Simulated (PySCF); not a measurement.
Intended: AgCl, charge +1, doublet, at a GFN2-xTB geometry (such geometries of metal compounds can be far from the true shape) (the multiplicity is a formal guess) (core potentials on Ag), PBE0/def2-TZVP run with PySCF.

Input for PySCF:
```python
from pyscf import gto, scf, dft

mol = gto.Mole()
mol.atom = '''
    Ag   -0.000000   -0.000000   -0.607686
    Cl    0.000000    0.000000    1.680074
'''
mol.basis = 'def2-tzvp'
mol.ecp = {'Ag': 'def2-tzvp'}
mol.spin = 1
mol.verbose = 3
mol.build()

mf = dft.UKS(mol)
mf.xc = 'pbe0'
mf.kernel()
```

It wrote (shortened):

```
Traceback (most recent call last):
  File "input.py", line 12, in <module>
  File "site-packages/pyscf/gto/mole.py", line 2604, in build
  File "site-packages/pyscf/gto/mole.py", line 2392, in nelec
RuntimeError: Electron number 36 and spin 1 are not consistent
Note mol.spin = 2S = Nalpha - Nbeta, not 2S+1
```

### Question
Why isn't this the intended calculation, and what should change?

### Answer
The charge was left out. The run stops with an error: `RuntimeError: Electron number 36 and spin 1 are not consistent`. Mend: charge=1.
```diff
 mol.ecp = {'Ag': 'def2-tzvp'}
+mol.charge = 1
 mol.spin = 1
```
The mended run converges to -606.70972 Eh.
